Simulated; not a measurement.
Bond length: PBE against PBE0 for 7 species with Cl–Ge bonds (Å; each level at its own relaxed geometries; where no basis is named, def2-TZVP; DFT functionals carry a dispersion term only where D3 is named).

```
species                                                         quantity    PBE   PBE0  PBE − PBE0
-------------------------------------------------------  ---------------  -----  -----  ----------
GeHCl3, singlet                                          mean Cl–Ge bond  2.149  2.127      +0.022
Ge(Me)3Cl (SMILES [CH3][Ge]([CH3])([CH3])[Cl]), singlet  mean Cl–Ge bond  2.205  2.184      +0.021
GeCl4, singlet                                           mean Cl–Ge bond  2.140  2.117      +0.023
Cl2Ge, singlet                                           mean Cl–Ge bond  2.206  2.182      +0.024
GeCl3(OH), singlet                                       mean Cl–Ge bond  2.143  2.120      +0.023
[Cl2GeH]+, singlet                                       mean Cl–Ge bond  2.066  2.045      +0.021
[Cl3Ge]+, singlet                                        mean Cl–Ge bond  2.068  2.045      +0.022
```

Over these rows PBE lies above PBE0 in 7 and below it in 0. Mean signed difference +0.022 Å (median +0.022), mean absolute 0.022 Å. Range: +0.021 (Ge(Me)3Cl (SMILES [CH3][Ge]([CH3])([CH3])[Cl]), singlet) to +0.024 (Cl2Ge, singlet); nearest: Ge(Me)3Cl (SMILES [CH3][Ge]([CH3])([CH3])[Cl]), singlet; [Cl2GeH]+, singlet.

PBE0 is itself an approximate functional, so these are differences between two approximations. How the rows were picked: each rests on the lowest structure that PBE0 found for a species, here main-group singlets alone whose bonds of this kind lie within 0.06 Å of each other, and only if it has the bonds drawn (isomer and cluster sets apart). 7 such values of this class stand on points that pass the checks (modes over 15 cm⁻¹, clear bonding, no singlet with degenerate open orbitals and, where defined, T1 under 0.022 for singlets or 0.03 for open shells and <S²> within 0.1 of the pure value); species with a large T1 in CCSD(T) are not taken. For 7 of them PBE reaches like points (same bonds, angles within 12°, torsions within 30°, angle sums at three-coordinate atoms within 8°) that pass too. All of them are shown. Differences are taken before rounding.
